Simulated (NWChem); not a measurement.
C₄H₂O₃; SMILES O1C(C#C)OC1=O

```xyz
9

C      0.6127     2.7888     0.0000
C      0.0523     1.7212     0.0000
C     -0.6751     0.4701     0.0000
O     -0.2657    -0.4714    -1.0229
C      0.0924    -1.3207     0.0000
O      0.5432    -2.4159     0.0000
O     -0.2657    -0.4714     1.0229
H      1.1282     3.7234     0.0000
H     -1.7603     0.5998     0.0000
```
Atoms are numbered in this order, from 1.

Level: B3LYP/6-31G* (spherical d) (NWChem), optimised geometry, unscaled harmonic frequencies. 

| frequency (cm⁻¹) | IR intensity (km/mol) |
|---|---|
| 113 | 1.2 |
| 183 | 0.8 |
| 288 | 1.6 |
| 460 | 2.5 |
| 530 | 2.7 |
| 589 | 0.5 |
| 667 | 39.2 |
| 691 | 34.5 |
| 749 | 12.4 |
| 843 | 43.6 |
| 857 | 0.0 |
| 970 | 74.3 |
| 1050 | 39.5 |
| 1109 | 136.5 |
| 1111 | 193.4 |
| 1307 | 90.4 |
| 1409 | 105.7 |
| 2013 | 656.1 |
| 2255 | 34.2 |
| 3125 | 14.8 |
| 3492 | 56.5 |

```
Quantity                                                                           Result
-----------------------------------------------------------------------  ----------------
zero-point energy                                                           34.0 kcal/mol
thermal correction to the enthalpy at 298.15 K (with zero-point energy)     38.2 kcal/mol
heat capacity Cv                                                         20.2 cal/(mol K)
entropy at 298.15 K and 1 atm (symmetry number 1)                        76.9 cal/(mol K)
dipole moment                                                                      4.18 D
```

Rigid rotor and harmonic oscillator.
